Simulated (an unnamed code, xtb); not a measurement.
## C2HBSi: which of two structures lies lower

Structure a: `C1=C2[Si]B12`, a singlet. Structure b: a singlet given by its coordinates. Both are isolated molecules in the gas phase, relaxed with PBE0-D3(BJ)/def2-SVP.

a (Å):

```yaml
atoms:
  - { symbol: C, position_ang: [-0.3660, 0.7439, -0.5157] }
  - { symbol: C, position_ang: [0.3286, 0.6531, 0.6463] }
  - { symbol: B, position_ang: [0.2800, -0.5694, -0.4745] }
  - { symbol: Si, position_ang: [1.3256, -0.8476, 1.1551] }
  - { symbol: H, position_ang: [-0.9944, 1.4952, -1.0009] }
```

b (Å):

| atom | x (Å) | y (Å) | z (Å) |
| --- | --- | --- | --- |
| C | -0.7891 | -0.2440 | -0.4192 |
| C | 0.0369 | 0.5722 | 0.4645 |
| B | 0.1151 | -0.9074 | 0.5532 |
| Si | -1.0145 | 1.5564 | -0.6666 |
| H | 0.5686 | -1.8966 | 1.0431 |

Close contacts (Å): C1–C2 1.46, C1–B3 1.48, C1–Si4 1.83, C2–B3 1.48, C2–Si4 1.83, B3–H5 1.19.

Q: Estimate E(b) − E(a) at the level CCSD(T)/def2-TZVPP.

A: Calculated at CCSD(T)/def2-TZVPP: E(b) − E(a) = −18.4 kcal/mol, so structure b lies lower.

Level by level:

```
               level              geometry  E(b) − E(a) (kcal/mol)  departure from the last row (kcal/mol)  job, with rough time for the two
            GFN2-xTB              GFN2-xTB                     −14.4                                    +4.0                      optimisation
           HF/STO-3G              GFN2-xTB                     −37.1                                   −18.6              single point, 0.78 s
  r2SCAN-D4/def2-SVP              GFN2-xTB                     −19.6                                    −1.2               single point, 4.9 s
PBE0-D3(BJ)/def2-SVP  PBE0-D3(BJ)/def2-SVP                     −17.0                                    +1.4                optimisation, 41 s
       HF/def2-TZVPP  PBE0-D3(BJ)/def2-SVP                     −24.8                                    −6.3           part of the CCSD(T) run
      MP2/def2-TZVPP  PBE0-D3(BJ)/def2-SVP                     −19.5                                    −1.1           part of the CCSD(T) run
  CCSD(T)/def2-TZVPP  PBE0-D3(BJ)/def2-SVP                     −18.4                                                        single point, 79 s
```

None of the levels shown reverses the order. The largest departure from CCSD(T)/def2-TZVPP is that of HF/STO-3G, 18.6 kcal/mol.

With harmonic frequencies from PBE0-D3(BJ)/def2-SVP (ideal gas, rigid rotor, one conformer each, 298.15 K, 1 atm): on the last row, ΔE + ΔZPE = −19.2, ΔH = −19.2, ΔG = −18.7 kcal/mol.

The correlated steps freeze 8 core orbitals. Programs: unnamed code, xtb 6.7.1; the last row on 1 thread of Intel(R) Xeon(R) Processor @ 2.50GHz (Skylake/Cascade Lake) on a shared host.

Wall times with 5 atoms in the input: unnamed code (10 runs), 0.36 to 77 s each. They ran on one thread of Intel Xeon at 2.5 GHz (Skylake/Cascade Lake). Each time covers all that its run computed. The machines were shared, and the unnamed code was a development build.
